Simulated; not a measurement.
`[F][Zn][CH2][SeH]` + `NC([SiH3])S` → `NC([SiH3])[SeH]` + `[F][Zn][CH2]S`  (redistribution)

Program: an electronic-structure code. Geometries: PBE0-D4/def2-TZVP. ΔE: electronic, gas phase. CCSD(T)/CBS is the MP2 limit (def2-TZVPP, def2-QZVPP) plus CCSD(T) − MP2 in def2-TZVPP, frozen cores. DFT in def2-TZVPP. For Se outer-core shells are correlated without core-valence functions, which leaves a few kJ/mol of doubt a bond. Scalar relativity is left out up to krypton. One conformer a species, not always the lowest.

```tsv
level	ΔE (kcal/mol)
PBE0-D4	3.3
ωB97M-V	3.9
B2PLYP	3.5
r2SCAN	3.0
PBE0	3.4
HF/def2-TZVPP	4.7
CCSD/def2-TZVPP	4.0
CCSD(T)/def2-TZVPP	3.9
```

(1) What does CCSD(T)/CBS give? (An estimate is asked.)

Largest T1 diagnostic among the species: 0.016.

## Answers

(1) Computed: +3.6 kcal/mol. The listed levels differ from it by -0.3, 0.3, -0.1, -0.6, -0.2, 1.1, 0.4, 0.3 kcal/mol.

From PBE to PBE0 (25 % exact exchange), in def2-TZVPP and without D4, ΔE moves by +0.9 kcal/mol.

CCSD(T)/CBS has its own doubt, a few kJ/mol and more with outer-core shells, so smaller differences from it don't rank the levels.

Wall times of runs on species here (7 to 11 atoms): PBE0-D4/def2-TZVPP single point (4 runs), 2.7 to 4.5 s each; CCSD(T)/def2-TZVPP single point (2 runs), 2.4 to 3 min each. They ran on 4 threads of Arm Neoverse N1 or Arm Neoverse V1 (where recorded). Some hosts were shared with other jobs. The program was a development build.
